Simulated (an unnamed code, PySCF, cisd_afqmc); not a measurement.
System: CHClF₂, charge 0, singlet. CHClF2 (chloro(difluoro)methane, SMILES FC(F)Cl).
B3LYP-D3(BJ)/def2-TZVP minimum from the unnamed code:
```
C
F 1 1.3432
F 1 1.3432 2 108.21
H 1 1.0879 2 110.03 3 120.24
Cl 1 1.7787 4 109.10 3 120.43
```
Charge 0, spin multiplicity 1.

Quantity: enthalpy of formation at 298 K (by atomisation, with ideal-gas terms from PySCF's Hessian at B3LYP-D3(BJ)/def2-TZVP and the atoms' measured values of the G2/97 table; no spin-orbit terms), in kcal/mol. UHF or UKS for unpaired electrons; spin-orbit terms are left out. Correlated methods leave the cores frozen. Rows without X2C or -DK are non-relativistic. AFQMC/CISD: phaseless, guided by CISD from CCSD amplitudes; bars are statistical, one sigma. Outlying blocks are dropped, and bars are widened where a walk drifts. Over all cases where full CI ran beside it in this data, AFQMC minus full CI had a median of +0.1 mEh and passed +0.4 mEh in a tenth of the cases. CBS(X,Y): correlation extrapolated as X^-3, Hartree-Fock from the larger set (Q,5: extrapolated as (X+1)exp(-9√X)). A bracket is a step between two methods taken in the basis named. 'core' is core correlation in cc-pwCVTZ (1s frozen past Ne), 'X2C' scalar relativity in cc-pVTZ-DK, both at CCSD(T). For partners of very few electrons the exact lower level stands in for a higher one.

Measured: -115.4 kcal/mol, -482.8 kJ/mol (Active Thermochemical Tables 1.112 (ions: stationary electron), as tabulated in the package chemicals); atomic spin-orbit terms, which the calculations lack, would raise the computed values.

```json
[
 {"level": "HF/cc-pV(T+d)Z", "program": "unnamed code", "enthalpy of formation at 298 K (kcal/mol)": "21.6", "error against that value": "137.0"},
 {"level": "MP2/CBS(cc-pV(Q+d)Z,cc-pV(5+d)Z)", "program": "unnamed code", "enthalpy of formation at 298 K (kcal/mol)": "-136.9", "error against that value": "-21.5"},
 {"level": "CCSD(T)/CBS(cc-pV(Q+d)Z,cc-pV(5+d)Z)", "program": "unnamed code", "enthalpy of formation at 298 K (kcal/mol)": "-117.0", "error against that value": "-1.6"},
 {"level": "CCSD(T)/CBS(cc-pV(Q+d)Z,cc-pV(5+d)Z) + core + X2C", "program": "unnamed code", "enthalpy of formation at 298 K (kcal/mol)": "-117.6", "error against that value": "-2.2"},
 {"level": "CCSDT(Q)/cc-pV(D+d)Z", "program": "unnamed code", "enthalpy of formation at 298 K (kcal/mol)": "-76.3", "error against that value": "39.1"},
 {"level": "AFQMC/CISD/cc-pV(T+d)Z", "program": "cisd_afqmc", "enthalpy of formation at 298 K (kcal/mol)": "-104.1 ± 0.3", "error against that value": "11.3"},
 {"level": "CCSD(T)/CBS(cc-pV(Q+d)Z,cc-pV(5+d)Z) + [AFQMC/CISD - CCSD(T)]/cc-pV(T+d)Z + core + X2C", "program": "unnamed code + cisd_afqmc", "enthalpy of formation at 298 K (kcal/mol)": "-118.7 ± 0.3", "error against that value": "-3.3"},
 {"level": "CCSD(T)/CBS(cc-pV(Q+d)Z,cc-pV(5+d)Z) + [CCSDT(Q) - CCSD(T)]/cc-pV(D+d)Z + core + X2C", "program": "unnamed code", "enthalpy of formation at 298 K (kcal/mol)": "-118.2", "error against that value": "-2.8"}
]
```

Much of the highest level's gap to the measured value comes from the atomic spin-orbit terms left out here, which would raise every computed row by the same amount.
